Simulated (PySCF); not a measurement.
CBrF2, charge +1, singlet, geometry from GFN2-xTB (a state made from the parent by changing its charge); TPSS/STO-3G in PySCF.

Input for PySCF:
```python
from pyscf import gto, scf, dft

mol = gto.M(
    atom='''
F    -1.55699791   -1.01206517    0.07374414
C    -0.85015423    0.02709998    0.00640006
F    -1.49079797    1.10534875   -0.09839782
Br    0.92945966   -0.02863292    0.00524237
''',
    basis='sto-3g',
    charge=1,
    verbose=4,
)

mf = dft.RKS(mol)
mf.xc = 'tpss'
mf.kernel()
mf.analyze()
```

Q: What does PySCF print? Leave out banner, timings and long lists.

A: 
```
PySCF version 2.14.0

[INPUT] verbose = 4
[INPUT] num. atoms = 4
[INPUT] num. electrons = 58
[INPUT] charge = 1
[INPUT] spin (= nelec alpha-beta = 2S) = 0
[INPUT] symmetry False subgroup None
[INPUT] Mole.unit = angstrom
[INPUT] Symbol           X                Y                Z      unit          X                Y                Z       unit  Magmom
[INPUT]  1 F     -1.556997910000  -1.012065170000   0.073744140000 AA   -2.942299626420  -1.912525991511   0.139356227892 Bohr   0.0
[INPUT]  2 C     -0.850154230000   0.027099980000   0.006400060000 AA   -1.606558658340   0.051211540181   0.012094360581 Bohr   0.0
[INPUT]  3 F     -1.490797970000   1.105348750000  -0.098397820000 AA   -2.817199870358   2.088806409630  -0.185944931054 Bohr   0.0
[INPUT]  4 Br     0.929459660000  -0.028632920000   0.005242370000 AA    1.756424201231  -0.054108376947   0.009906643544 Bohr   0.0

nuclear repulsion = 252.630187097085
number of shells = 17
number of NR pGTOs = 99
number of NR cGTOs = 33
basis = sto-3g
ecp = {}

******** <class 'pyscf.dft.rks.RKS'> ********
method = RKS
initial guess = minao
damping factor = 0
level_shift factor = 0
DIIS = <class 'pyscf.scf.diis.CDIIS'>
diis_start_cycle = 1
diis_space = 8
diis_damp = 0
SCF conv_tol = 1e-09
SCF conv_tol_grad = None
SCF max_cycles = 50
direct_scf = True
direct_scf_tol = 1e-13
XC library pyscf.dft.libxc version 7.1.2
    S. Lehtola, C. Steigemann, M. J. T. Oliveira, and M. A. L. Marques,  SoftwareX 7, 1–5 (2018)
XC functionals = tpss
    J. Tao, J. P. Perdew, V. N. Staroverov, and G. E. Scuseria,  Phys. Rev. Lett. 91, 146401 (2003)
    J. P. Perdew, J. Tao, V. N. Staroverov, and G. E. Scuseria,  J. Chem. Phys. 120, 6898 (2004)
    J. Tao, J. P. Perdew, V. N. Staroverov, and G. E. Scuseria,  Phys. Rev. Lett. 91, 146401 (2003)
    J. P. Perdew, J. Tao, V. N. Staroverov, and G. E. Scuseria,  J. Chem. Phys. 120, 6898 (2004)
radial grids:
    Treutler-Ahlrichs [JCP 102, 346 (1995); DOI:10.1063/1.469408] (M4) radial grids

becke partition: Becke, JCP 88, 2547 (1988); DOI:10.1063/1.454033
pruning grids: <function nwchem_prune>
grids dens level: 3
symmetrized grids: False
atomic radii adjust function: <function treutler_atomic_radii_adjust>
small_rho_cutoff = 0
Set gradient conv threshold to 3.16228e-05
Initial guess from minao.
tot grids = 63072
init E= -2777.7287825049
  HOMO = -0.49073080837168  LUMO = -0.171082812157001  gap/eV = 8.69807
cycle= 1 E= -2779.87804673454  delta_E= -2.15  |g|= 0.806  |ddm|= 2.92
  HOMO = -0.419601530002061  LUMO = -0.374257731890307  gap/eV = 1.23387
cycle= 2 E= -2778.69987807051  delta_E= 1.18  |g|= 1.74  |ddm|= 4.12
  HOMO = -0.47336213402159  LUMO = -0.286481652016954  gap/eV = 5.08528
cycle= 3 E= -2780.01990039686  delta_E= -1.32  |g|= 0.547  |ddm|= 3.57
  HOMO = -0.473316156637542  LUMO = -0.324835880923646  gap/eV = 4.04035
cycle= 4 E= -2780.13160412156  delta_E= -0.112  |g|= 0.0777  |ddm|= 1.09
  HOMO = -0.481300783373186  LUMO = -0.327956646168375  gap/eV = 4.17271
cycle= 5 E= -2780.134117382  delta_E= -0.00251  |g|= 0.00515  |ddm|= 0.14
  HOMO = -0.481904975985957  LUMO = -0.32761863828933  gap/eV = 4.19835
cycle= 6 E= -2780.13412650228  delta_E= -9.12e-06  |g|= 0.00061  |ddm|= 0.00757
  HOMO = -0.481860156606405  LUMO = -0.327572834104194  gap/eV = 4.19837
cycle= 7 E= -2780.13412662449  delta_E= -1.22e-07  |g|= 0.000174  |ddm|= 0.00119
  HOMO = -0.481870865191605  LUMO = -0.327561416077399  gap/eV = 4.19897
cycle= 8 E= -2780.13412663194  delta_E= -7.45e-09  |g|= 0.000135  |ddm|= 0.000362
  HOMO = -0.481876781589533  LUMO = -0.327555378295515  gap/eV = 4.19930
cycle= 9 E= -2780.13412663842  delta_E= -6.48e-09  |g|= 1.66e-06  |ddm|= 0.000203
  HOMO = -0.481876675714232  LUMO = -0.327555428118722  gap/eV = 4.19930
cycle= 10 E= -2780.13412663843  delta_E= -3.64e-12  |g|= 1.79e-07  |ddm|= 3.76e-06
  HOMO = -0.481876645078179  LUMO = -0.327555454129748  gap/eV = 4.19929
Extra cycle  E= -2780.13412663842  delta_E= 1.82e-12  |g|= 2.31e-07  |ddm|= 9.32e-07
converged SCF energy = -2780.13412663842
**** SCF Summaries ****
Total Energy =                       -2780.134126638424277
Nuclear Repulsion Energy =             252.630187097084558
One-electron Energy =                -4369.354594677835848
Two-electron Energy =                 1336.590280942326672
Two-electron Coulomb Energy =         1454.315276325294235
DFT Exchange-Correlation Energy =     -117.724995382967521
HOMO-LUMO gap [eV] =                     4.199293497963889
**** MO energy ****
MO #1   energy= -476.556463599593  occ= 2
MO #2   energy= -60.2109800690004  occ= 2
MO #3   energy= -55.4350174311969  occ= 2
MO #4   energy= -55.4301227286526  occ= 2
MO #5   energy= -55.4285201479777  occ= 2
MO #6   energy= -24.6439614838265  occ= 2
MO #7   energy= -24.6437771004899  occ= 2
MO #8   energy= -10.3762085680498  occ= 2
MO #9   energy= -8.11121592498358  occ= 2
MO #10  energy= -6.1038250977736   occ= 2
MO #11  energy= -6.08299776275419  occ= 2
MO #12  energy= -6.07688763575632  occ= 2
MO #13  energy= -1.86028246036081  occ= 2
MO #14  energy= -1.85357349321419  occ= 2
MO #15  energy= -1.84953878689334  occ= 2
MO #16  energy= -1.83616244159807  occ= 2
MO #17  energy= -1.83591154013781  occ= 2
MO #18  energy= -1.52968356012626  occ= 2
MO #19  energy= -1.46043359498498  occ= 2
MO #20  energy= -1.01437758547246  occ= 2
MO #21  energy= -0.823711503005805 occ= 2
MO #22  energy= -0.757518324966058 occ= 2
MO #23  energy= -0.735729990020605 occ= 2
MO #24  energy= -0.710558533162953 occ= 2
MO #25  energy= -0.593306396604416 occ= 2
MO #26  energy= -0.574686466760045 occ= 2
MO #27  energy= -0.566645950215467 occ= 2
MO #28  energy= -0.503587526165881 occ= 2
MO #29  energy= -0.481876645078179 occ= 2
MO #30  energy= -0.327555454129748 occ= 0
MO #31  energy= -0.193047959765225 occ= 0
MO #32  energy= 0.0191970848438227 occ= 0
MO #33  energy= 0.0291796481412056 occ= 0
 ** Mulliken pop on meta-lowdin orthogonal AOs  **
 ** Mulliken pop  **
pop of  0 F 1s            1.99993
pop of  0 F 2s            1.86473
pop of  0 F 2px           1.72117
pop of  0 F 2py           1.55215
pop of  0 F 2pz           1.67360
pop of  1 C 1s            1.99984
pop of  1 C 2s            1.11470
pop of  1 C 2px           0.94135
pop of  1 C 2py           0.79220
pop of  1 C 2pz           0.96471
pop of  2 F 1s            1.99993
pop of  2 F 2s            1.86473
pop of  2 F 2px           1.75074
pop of  2 F 2py           1.52487
pop of  2 F 2pz           1.67129
pop of  3 Br 1s           2.00000
pop of  3 Br 2s           1.99997
pop of  3 Br 3s           1.99963
pop of  3 Br 4s           1.93374
pop of  3 Br 2px          2.00000
pop of  3 Br 2py          2.00000
pop of  3 Br 2pz          2.00000
pop of  3 Br 3px          1.99826
pop of  3 Br 3py          1.99988
pop of  3 Br 3pz          1.99960
pop of  3 Br 4px          1.00735
pop of  3 Br 4py          1.93913
pop of  3 Br 4pz          1.68944
pop of  3 Br 3dxy         1.99970
pop of  3 Br 3dyz         2.00000
pop of  3 Br 3dz^2        1.99939
pop of  3 Br 3dxz         1.99977
pop of  3 Br 3dx2-y2      1.99818
 ** Mulliken atomic charges  **
charge of    0F =      0.18842
charge of    1C =      0.18721
charge of    2F =      0.18843
charge of    3Br =      0.43594

WARN: System has nonzero charge 1; the dipole moment is origin-dependent.
Location of origin: [0. 0. 0.]

Dipole moment(X, Y, Z, Debye): -2.24824,  0.07039,  0.00075
```
